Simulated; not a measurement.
Consider the isomerisation: `[AlH2][O]C[SiH2]S` → `C[SiH](S)[AlH][OH]`.

Calculated with an electronic-structure code (gas phase, PBE0-D4/def2-TZVP geometries, no zero-point term in ΔE). CBS: MP2 limit from def2 TZ/QZ plus the TZ coupled-cluster correction, frozen cores. Functionals use def2-TZVPP. B3LYP here is the variant with VWN-RPA as its local correlation; programs differ in this. Each species was taken in one conformer, which may not be the lowest. Close contacts that the SMILES don't draw, and that count in the energies: Al···S 2.63 Å in `C[SiH](S)[AlH][OH]`.

```csv
level,ΔE (kcal/mol),difference from CCSD(T)/CBS
PBE-D4,-29.7,-2.8
r2SCAN-D4,-28.7,-1.8
PBE0-D4,-29.3,-2.4
B3LYP-D4,-24.1,2.8
ωB97X-V,-24.4,2.5
ωB97M-V,-25.3,1.6
B2PLYP,-24.7,2.2
PBE,-29.6,-2.7
r2SCAN,-28.7,-1.8
PBE0,-29.2,-2.3
B3LYP,-24.0,2.9
HF/def2-TZVPP,-18.4,8.5
MP2/def2-TZVPP,-27.1,-0.2
SCS-MP2/def2-TZVPP,-24.4,2.5
CCSD/def2-TZVPP,-25.0,1.9
CCSD(T)/def2-TZVPP,-26.1,0.8
HF/def2-QZVPP,-18.1,8.8
MP2/def2-QZVPP,-27.4,-0.5
SCS-MP2/def2-QZVPP,-24.7,2.2
HF/CBS(def2),-18.0,8.9
MP2/CBS(def2),-27.8,-0.9
CCSD/CBS(def2),-25.8,1.1
CCSD(T)/CBS,-26.9,0
```

Largest T1 diagnostic among the species: 0.013.

In def2-TZVPP, CCSD(T) changes the Hartree–Fock value by −7.7 kcal/mol (the triples alone add −1.1 kcal/mol) and MP2 changes it by −8.7 kcal/mol.

CCSD(T)/CBS has its own doubt, a few kJ/mol and more with outer-core shells, so smaller differences from it don't rank the levels.

Wall times of runs on species here (12 atoms): PBE-D4/def2-TZVPP single point (2 runs), 2.6 to 3.3 s each; r2SCAN-D4/def2-TZVPP single point (2 runs), 5.5 to 7 s each; MP2/def2-QZVPP single point (2 runs), 22 to 30 s each; CCSD(T)/def2-TZVPP single point (2 runs), 2.7 to 3.7 min each. They ran on 4 threads of Arm Neoverse V2. The hosts were shared with other jobs. The program was a development build.
